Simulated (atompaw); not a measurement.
## Logarithmic derivatives: P, PAW (atompaw)

atompaw 4.2.0.5 input, output lines left out:

```
P 15
GGA-PBE scalarrelativistic loggrid 1500 logderivrange -3 5 201
3 3 0 0 0 0
3 0 1
3 1 4
0 0 0
c
c
v
c
v
1
1.80 1.55 1.50 1.60
y
0.3
n
y
0.7
n
bloechl besselshape
2 0 troulliermartins
```

The phase is arctan(r·u′/u) with u = r·R(r), unwrapped; energies in Ry, scanned from -3 to 5 Ry. A pole is an energy at which the radial function vanishes at the test radius. The pseudo phase is shifted by a multiple of π to meet the all-electron one at the reference energy, and phase errors are pseudo minus all-electron; the curves can meet again beyond the range given. Levels narrower than the energy grid can be missing from the lists of poles.

```csv
channel,radius (bohr),reference energy (Ry),"poles, all-electron","poles, pseudo",unbroken range about the reference energy with phases within 0.05 rad,phase error 1 Ry above the reference energy (rad)
s,1.81,-1.08,2.19,"-1.18, 2.21",above -1.2,+0.000
p,1.81,-0.45,3.25,3.38,the whole range,-0.000
```

Note: ghost state, extra bound levels that the all-electron valence spectrum of the same l lacks: s at -16.3 eV. A true bound ghost makes a file unfit for plane-wave use.

Phases in the s channel:

```tsv
E (Ry)	all-electron	pseudo
-3.00	1.018	4.155
-2.52	0.877	4.014
-2.04	0.625	3.762
-1.56	0.153	3.292
-1.08	-0.491	-0.491
-0.60	-0.954	-0.953
-0.12	-1.201	-1.201
0.36	-1.341	-1.341
0.84	-1.430	-1.430
1.32	-1.492	-1.492
1.80	-1.539	-1.538
2.28	-1.578	-1.575
2.76	-1.610	-1.607
3.24	-1.640	-1.635
3.72	-1.668	-1.660
4.20	-1.696	-1.685
4.68	-1.725	-1.709
```

The atompaw run behind this took 1 s of wall time on one thread (processor not recorded).
